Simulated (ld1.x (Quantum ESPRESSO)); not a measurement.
# LDA (PZ) RRKJ dataset for Cm, fully relativistic all-electron reference.

The input file (ld1.x (Quantum ESPRESSO) 7.5):

```
&input
   title='Cm', zed=96., rel=2, dft='PZ', iswitch=3,
   config='[Rn] 5f8 6d0 7s2 7p0', rel_dist='average',
   nld=7, rlderiv=2.65, eminld=-6.0, emaxld=5.0, deld=0.02
 /
 &inputp
   pseudotype=2, tm=.false., rho0=0.01, lloc=0,
   nlcc=.true., new_core_ps=.true.,
   file_pseudopw='Cm.UPF', file_wfcaegen='ae.wfc', file_wfcncgen='nc.wfc', file_beta='beta', file_chi='chi'
 /
4
6P  2  1   6.00   0.00  2.35  2.35  0.0
6D  3  2   0.00   0.00  2.45  2.45  0.0
5F  4  3   8.00   0.00  0.90  0.90  0.0
6S  1  0   2.00   0.00  2.35  2.35  0.0
 &test
   configts(1)='5f8 6s2 6p6 6d0 7s2 7p0'
 /
```

Command:

```bash
ld1.x < Cm.in > Cm.out
```

Resulting log (shortened: banner, matrices, multipoles, cross overlaps and the repeated all-electron block are left out):

```
Program LD1 v.7.5
 classical turning point too close to mesh           7           0          -1
 classical turning point too close to mesh           7           1           1
 classical turning point too close to mesh           7           1          -2
 classical turning point too close to mesh           5           3           3
 classical turning point too close to mesh           5           3          -4
 classical turning point too close to mesh           6           2           2
 classical turning point too close to mesh           6           2          -3
 classical turning point too close to mesh           7           1           1
 classical turning point too close to mesh           7           1          -2
 state nlj           5           3   3.5000000000000000       not converged
 state nlj           6           2   1.5000000000000000       not converged
 state nlj           6           2   2.5000000000000000       not converged
 state nlj           7           1   1.5000000000000000       not converged
 state nlj           5           3   3.5000000000000000       not converged
 state nlj           6           2   1.5000000000000000       not converged
 state nlj           6           2   2.5000000000000000       not converged
 state nlj           7           1   1.5000000000000000       not converged
     --------------------------- All-electron run ----------------------------

     Cm
     dirac relativistic calculation

     atomic number is 96.00
     dft =PZ   lsd =0 sic =0 latt =0  beta=0.20 tr2=1.0E-14
     Exchange-correlation= PZ
                           (   1   1   0   0   0   0   0)
     mesh =1295 r(mesh) = 100.54967 a.u. xmin = -7.00 dx = 0.01250
     1 Ry =  13.60569312 eV, c = 137.03599908

     n l j   nl                  e(Ry)          e(Ha)          e(eV)
     Spin orbit split results
     1 0 0.5 1S 1( 2.00)     -9447.8568     -4723.9284   -128544.6399
     2 0 0.5 2S 1( 2.00)     -1793.4854      -896.7427    -24401.6120
     2 1 0.5 2P 1( 2.00)     -1731.4868      -865.7434    -23558.0786
     2 1 1.5 2P 1( 4.00)     -1383.1223      -691.5612    -18818.3381
     3 0 0.5 3S 1( 2.00)      -458.7545      -229.3773     -6241.6733
     3 1 0.5 3P 1( 2.00)      -430.6313      -215.3157     -5859.0375
     3 1 1.5 3P 1( 4.00)      -349.4624      -174.7312     -4754.6782
     4 0 0.5 4S 1( 2.00)      -119.6372       -59.8186     -1627.7466
     4 1 0.5 4P 1( 2.00)      -106.8327       -53.4164     -1453.5335
     4 1 1.5 4P 1( 4.00)       -85.1973       -42.5986     -1159.1677
     3 2 1.5 3D 1( 4.00)      -305.7766      -152.8883     -4160.3031
     3 2 2.5 3D 1( 6.00)      -289.7257      -144.8628     -3941.9184
     5 0 0.5 5S 1( 2.00)       -27.0204       -13.5102      -367.6306
     5 1 0.5 5P 1( 2.00)       -21.8837       -10.9419      -297.7431
     5 1 1.5 5P 1( 4.00)       -16.4647        -8.2323      -224.0134
     4 2 1.5 4D 1( 4.00)       -65.0757       -32.5378      -885.3994
     4 2 2.5 4D 1( 6.00)       -61.1602       -30.5801      -832.1264
     6 0 0.5 6S 1( 2.00)        -3.8666        -1.9333       -52.6074
     5 2 1.5 5D 1( 4.00)        -8.9922        -4.4961      -122.3447
     5 2 2.5 5D 1( 6.00)        -8.1869        -4.0934      -111.3882
     4 3 2.5 4F 1( 6.00)       -34.6365       -17.3183      -471.2541
     4 3 3.5 4F 1( 8.00)       -33.5792       -16.7896      -456.8677
     6 1 0.5 6P 1( 2.00)        -2.3726        -1.1863       -32.2809
     6 1 1.5 6P 1( 4.00)        -1.5333        -0.7666       -20.8613
     5 3 2.5 5F 1( 3.43)        -0.2841        -0.1420        -3.8654
     5 3 3.5 5F 1( 4.57)        -0.1884        -0.0942        -2.5628
     6 2 1.5 6D 1( 0.00)        -0.1114        -0.0557        -1.5157
     6 2 2.5 6D 1( 0.00)        -0.0803        -0.0402        -1.0929
     7 0 0.5 7S 1( 2.00)        -0.3030        -0.1515        -4.1219
     7 1 0.5 7P 1( 0.00)        -0.1057        -0.0529        -1.4381
     7 1 1.5 7P 1( 0.00)        -0.0627        -0.0313        -0.8531
     Averaged results
     1 0     1S 1( 2.00)     -9447.8568     -4723.9284   -128544.6399
     2 0     2S 1( 2.00)     -1793.4854      -896.7427    -24401.6120
     2 1     2P 1( 6.00)     -1499.2438      -749.6219    -20398.2516
     3 0     3S 1( 2.00)      -458.7545      -229.3773     -6241.6733
     3 1     3P 1( 6.00)      -376.5187      -188.2594     -5122.7979
     4 0     4S 1( 2.00)      -119.6372       -59.8186     -1627.7466
     4 1     4P 1( 6.00)       -92.4091       -46.2045     -1257.2896
     3 2     3D 1(10.00)      -296.1461      -148.0730     -4029.2723
     5 0     5S 1( 2.00)       -27.0204       -13.5102      -367.6306
     5 1     5P 1( 6.00)       -18.2710        -9.1355      -248.5900
     4 2     4D 1(10.00)       -62.7264       -31.3632      -853.4356
     6 0     6S 1( 2.00)        -3.8666        -1.9333       -52.6074
     5 2     5D 1(10.00)        -8.5090        -4.2545      -115.7708
     4 3     4F 1(14.00)       -34.0323       -17.0162      -463.0333
     6 1     6P 1( 6.00)        -1.8130        -0.9065       -24.6678
     5 3     5F 1( 8.00)        -0.2294        -0.1147        -3.1211
     6 2     6D 1( 0.00)        -0.0928        -0.0464        -1.2620
     7 0     7S 1( 2.00)        -0.3030        -0.1515        -4.1219
     7 1     7P 1( 0.00)        -0.0770        -0.0385        -1.0481

     final scf error:  5.8E-15 reached in  34 iterations

     Etot =  -62702.068781 Ry,  -31351.034390 Ha, -853105.106006 eV

     Ekin =   78938.755294 Ry,   39469.377647 Ha, 1074016.480042 eV
     Encl = -163883.371368 Ry,  -81941.685684 Ha,-2229746.858794 eV
     Eh   =   23248.973114 Ry,   11624.486557 Ha,  316318.393613 eV
     Exc  =   -1006.425821 Ry,    -503.212910 Ha,  -13693.120866 eV

     normalization and overlap integrals

     s(1S/1S) =  1.000000  <r> =   0.0128  <r2> =    0.0002  r(max) =   0.0075
     s(2S/2S) =  1.000000  <r> =   0.0528  <r2> =    0.0034  r(max) =   0.0450
     s(2P/2P) =  1.000000  <r> =   0.0425  <r2> =    0.0023  r(max) =   0.0325
     s(2P/2P) =  1.000000  <r> =   0.0533  <r2> =    0.0035  r(max) =   0.0417
     s(3S/3S) =  1.000000  <r> =   0.1379  <r2> =    0.0219  r(max) =   0.1285
     s(3P/3P) =  1.000000  <r> =   0.1292  <r2> =    0.0196  r(max) =   0.1192
     s(3P/3P) =  1.000000  <r> =   0.1486  <r2> =    0.0257  r(max) =   0.1368
     s(4S/4S) =  1.000000  <r> =   0.2986  <r2> =    0.1008  r(max) =   0.2860
     s(4P/4P) =  1.000000  <r> =   0.2962  <r2> =    0.1000  r(max) =   0.2824
     s(4P/4P) =  1.000000  <r> =   0.3340  <r2> =    0.1267  r(max) =   0.3161
     s(3D/3D) =  1.000000  <r> =   0.1278  <r2> =    0.0192  r(max) =   0.1052
     s(3D/3D) =  1.000000  <r> =   0.1334  <r2> =    0.0208  r(max) =   0.1106
     s(5S/5S) =  1.000000  <r> =   0.6133  <r2> =    0.4208  r(max) =   0.5831
     s(5P/5P) =  1.000000  <r> =   0.6348  <r2> =    0.4528  r(max) =   0.5979
     s(5P/5P) =  1.000000  <r> =   0.7153  <r2> =    0.5747  r(max) =   0.6691
     s(4D/4D) =  1.000000  <r> =   0.3289  <r2> =    0.1246  r(max) =   0.3044
     s(4D/4D) =  1.000000  <r> =   0.3399  <r2> =    0.1329  r(max) =   0.3121
     s(6S/6S) =  1.000000  <r> =   1.3580  <r2> =    2.0635  r(max) =   1.2345
     s(5D/5D) =  1.000000  <r> =   0.7910  <r2> =    0.7110  r(max) =   0.7212
     s(5D/5D) =  1.000000  <r> =   0.8192  <r2> =    0.7627  r(max) =   0.7395
     s(4F/4F) =  1.000000  <r> =   0.3251  <r2> =    0.1233  r(max) =   0.2653
     s(4F/4F) =  1.000000  <r> =   0.3304  <r2> =    0.1272  r(max) =   0.2686
     s(6P/6P) =  1.000000  <r> =   1.5227  <r2> =    2.6151  r(max) =   1.3474
     s(6P/6P) =  1.000000  <r> =   1.7984  <r2> =    3.6622  r(max) =   1.5654
     s(5F/5F) =  1.000000  <r> =   1.2800  <r2> =    2.0890  r(max) =   0.9145
     s(5F/5F) =  1.000000  <r> =   1.3422  <r2> =    2.3444  r(max) =   0.9377
     s(6D/6D) =  1.000000  <r> =   3.4518  <r2> =   14.8273  r(max) =   2.3353
     s(6D/6D) =  1.000000  <r> =   3.8298  <r2> =   18.3906  r(max) =   2.5172
     s(7S/7S) =  1.000000  <r> =   3.9770  <r2> =   17.9695  r(max) =   3.3557
     s(7P/7P) =  1.000000  <r> =   5.4021  <r2> =   33.6496  r(max) =   4.4178
     s(7P/7P) =  1.000000  <r> =   6.4888  <r2> =   48.6363  r(max) =   5.3289

     ------------------------ End of All-electron run ------------------------

     --------------------- Generating NC pseudopotential ---------------------

      Generating local pot.: lloc=0, matching radius rcloc =   2.3500

      Computing core charge for nlcc:

       r > 0.95 : true rho core
      Core charge pseudized with two Bessel functions
      Integrated core pseudo-charge :  31.99

     Fully relativistic calculation: |psi|^2

     Wfc 6P LC norm =  0.99972705 SC norm =  0.00027278 missing  0.00000017

     Wfc 6P LC norm =  0.99980558 SC norm =  0.00019288 missing  0.00000153

     Wfc 6D LC norm =  0.99994683 SC norm =  0.00005272 missing  0.00000046

     Wfc 6D LC norm =  0.99995720 SC norm =  0.00003649 missing  0.00000631

     Wfc 5F LC norm =  0.99960285 SC norm =  0.00039715 missing  0.00000000

     Wfc 5F LC norm =  0.99962739 SC norm =  0.00037129 missing  0.00000132

      Wfc   6P  rcut= 2.365  Estimated cut-off energy=       33.06 Ry
      This function has    0 nodes for 0 < r <    2.365

      Wfc   6P  rcut= 2.365  Estimated cut-off energy=       32.47 Ry
      This function has    0 nodes for 0 < r <    2.365

      Wfc   6D  rcut= 2.425  Estimated cut-off energy=       39.11 Ry
      This function has    0 nodes for 0 < r <    2.425

      Wfc   6D  rcut= 2.425  Estimated cut-off energy=       38.98 Ry
      This function has    0 nodes for 0 < r <    2.425

      Wfc   5F  rcut= 0.892  Estimated cut-off energy=      365.31 Ry
      This function has    0 nodes for 0 < r <    0.892

      Wfc   5F  rcut= 0.892  Estimated cut-off energy=      364.93 Ry
      This function has    0 nodes for 0 < r <    0.892

     ------------------- End of pseudopotential generation -------------------

 classical turning point too close to mesh           7           0          -1
 classical turning point too close to mesh           7           1           1
 classical turning point too close to mesh           7           1          -2
 classical turning point too close to mesh           5           3           3
 classical turning point too close to mesh           5           3          -4
 classical turning point too close to mesh           6           2           2
 classical turning point too close to mesh           6           2          -3
 classical turning point too close to mesh           7           1           1
 classical turning point too close to mesh           7           1          -2
 state nlj           5           3   3.5000000000000000       not converged
 state nlj           6           2   1.5000000000000000       not converged
 state nlj           6           2   2.5000000000000000       not converged
 state nlj           7           1   1.5000000000000000       not converged
 state nlj           5           3   3.5000000000000000       not converged
 state nlj           6           2   1.5000000000000000       not converged
 state nlj           6           2   2.5000000000000000       not converged
 state nlj           7           1   1.5000000000000000       not converged
     Computing logarithmic derivative in   2.66291
     Message from routine compute phi:
     negative determinant

      ld=  -0.116439 f2ae -0.139404 faenor  0.475628

       Warning: n=4, l=3 expected 0 nodes, found 1
       Setting wfc to zero for this iteration
       (This warning will only be printed once per wavefunction)

     Computing logarithmic derivative in   2.66291
     Computing the partial wave expansion
       no projector for channel:   0
     R is outside the sphere for l=    1 j= 0.50
     R is outside the sphere for l=    1 j= 1.50
     R is outside the sphere for l=    2 j= 1.50
     R is outside the sphere for l=    2 j= 2.50
     R is outside the sphere for l=    3 j= 2.50
     R is outside the sphere for l=    3 j= 3.50

     ---------------------- Testing the pseudopotential ----------------------

     Cm
     dirac relativistic calculation

     atomic number is 96.00   valence charge is 18.00
     dft =PZ   lsd =0 sic =0 latt =0  beta=0.20 tr2=1.0E-14
     mesh =1295 r(mesh) = 100.54967 xmin = -7.00 dx = 0.01250

     n l  j  nl             e AE (Ry)       e PS (Ry)    De AE-PS (Ry)
     4 3 2.5 5F   1( 3.43)       -0.28410       -0.19765       -0.08645  !
     4 3 3.5 5F   1( 4.57)       -0.18836       -0.10406       -0.08430  !
     1 0 0.5 6S   1( 2.00)       -3.86657       -3.78036       -0.08621  !
     2 1 0.5 6P   1( 2.00)       -2.37260       -2.29573       -0.07687  !
     2 1 1.5 6P   1( 4.00)       -1.53327       -1.46553       -0.06774  !
     3 2 1.5 6D   1( 0.00)       -0.11140       -0.07633       -0.03508  !
     3 2 2.5 6D   1( 0.00)       -0.08032       -0.04990       -0.03042  !
     2 0 0.5 7S   1( 2.00)       -0.30295       -0.43280        0.12985  !
     3 1 0.5 7P   1( 0.00)       -0.10570       -0.13741        0.03171  !
     3 1 1.5 7P   1( 0.00)       -0.06270       -0.05576       -0.00694  !

     eps = 3.2E-15  iter = 21

     Etot =  -62702.068781 Ry,  -31351.034390 Ha, -853105.106006 eV
     Etotps =  -297.047548 Ry,    -148.523774 Ha,   -4041.537775 eV

     Ekin =     129.369956 Ry,      64.684978 Ha,    1760.167926 eV
     Encl =    -406.720376 Ry,    -203.360188 Ha,   -5533.712623 eV
     Ehrt =     182.921257 Ry,      91.460628 Ha,    2488.770487 eV
     Ecxc =    -129.094964 Ry,     -64.547482 Ha,   -1756.426457 eV
     (Ecc =     -97.718379 Ry,     -48.859190 Ha,   -1329.526283 eV)
     Epseu=     -73.523421 Ry,     -36.761711 Ha,   -1000.337108 eV

     ---------------------- End of pseudopotential test ----------------------
```

A Bessel basis up to 400 Ry misses an occupied level by 1.22 Ry, so cutoffs and ghosts were not judged. The potential misses its own reference levels by up to 1.8 eV, so it is not fit for use. ld1.x takes every shell without a wave as core, so the model core holds the 7s electrons as well and exchange and correlation see them twice. This cancels in the reference configuration, but the file is broken for other ones, and its errors say nothing about a proper core correction.

Generation and configuration tests took about 4.5 s on one core of a shared server CPU.
